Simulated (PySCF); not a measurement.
**Löwdin shares of the frontier orbitals**

C2H12Si3.
Atom-mapped SMILES: `[SiH3:1][CH2:2][CH:3]([SiH3:4])[SiH3:5]` (hydrogens: H6, H7, H8 on Si1; H9, H10 on C2; H11 on C3; H12, H13, H14 on Si4; H15, H16, H17 on Si5)

Cartesian coordinates in Å at the PBE0-D3(BJ)/def2-SVP level; atoms count from 1:
```xyz
17
C2H12Si3 angstrom
Si    -2.424   -0.190    0.515
C     -0.608   -0.652    0.789
C      0.384   -0.213   -0.310
Si     0.645    1.658   -0.422
Si     2.036   -1.110   -0.089
H     -3.272   -0.884    1.532
H     -2.651    1.282    0.636
H     -2.850   -0.624   -0.852
H     -0.299   -0.254    1.773
H     -0.593   -1.752    0.904
H      0.012   -0.526   -1.305
H      1.106    2.181    0.902
H     -0.618    2.367   -0.796
H      1.682    1.964   -1.453
H      2.998   -0.765   -1.181
H      2.645   -0.737    1.226
H      1.802   -2.588   -0.095
```

Computed, not measured: TDDFT CAM-B3LYP/def2-SVPD, vertical, gas phase, core orbitals frozen in the response (PySCF).

Kohn–Sham orbitals with the atoms that hold most of them (Löwdin shares over 4%, at most four atoms; ? is withheld):

| orbital | ε (eV) | atoms |
| --- | --- | --- |
| HOMO-3 | -10.87 | Si1 19%, Si4 15%, H6 13%, H14 10% |
| HOMO-2 | -10.73 | Si4 18%, Si1 13%, H13 12%, Si5 10% |
| HOMO-1 | -10.21 | ? |
| HOMO | -9.26 | C3 26%, C2 18%, Si5 14%, Si1 11% |
| LUMO | ? | ? |
| LUMO+1 | 1.31 | Si4 18%, Si5 16%, Si1 14%, H13 10% |
| LUMO+2 | 1.47 | Si5 20%, Si1 13%, Si4 13%, H15 7% |

(1) Which atoms hold the LUMO, and with what shares?

(2) Give the leading atoms of the HOMO-1.

(3) What is the LUMO energy, and the HOMO–LUMO gap?

## Answers

(1) Si5 (bonded to C and 3 H) 16%; Si1 (bonded to C and 3 H) 16%; Si4 (bonded to C and 3 H) 12%; C2 (bonded to C, Si and 2 H) 8%. By element: silicon 45%, carbon 8% or more.

(2) C3 (bonded to C, 2 Si and H) 26%; Si4 (bonded to C and 3 H) 14%; C2 (bonded to C, Si and 2 H) 12%; Si5 (bonded to C and 3 H) 10%. By element: carbon 38%, silicon 24% or more.

(3) ε(LUMO) = 0.85 eV; the gap is 10.11 eV (0.3717 hartree).

Q: How does S1 compare with the orbital gap of 10.11 eV?

A: S1 is at 7.16 eV (f = 0.0053), 2.96 eV below the gap, made of HOMO→LUMO (90%). Without the coupling terms of the response equations the lowest excitation would equal the gap.

Next come S2 at 7.71 eV (f 0.025), HOMO→LUMO+2 (35%), HOMO→LUMO+1 (33%), HOMO→LUMO+4 (10%); S3 at 7.80 eV (f 0.056), HOMO→LUMO+2 (36%), HOMO→LUMO+1 (29%), HOMO→LUMO+3 (16%); S4 at 8.04 eV (f 0.021), HOMO→LUMO+5 (42%), HOMO-1→LUMO (30%); S5 at 8.11 eV (f 0.0016), HOMO-1→LUMO (51%), HOMO→LUMO+5 (30%).

One conformer stands for the species.

Without π bonds the low states are Rydberg-like; a valence basis with one diffuse set may place them up to an eV too high.

Cost: the TDDFT CAM-B3LYP/def2-SVPD run behind this (17 atoms in its input) needed 2.2 min of wall time on one thread of Arm Neoverse V1, with a peak memory of 1.2 GiB. The host was shared with other jobs.
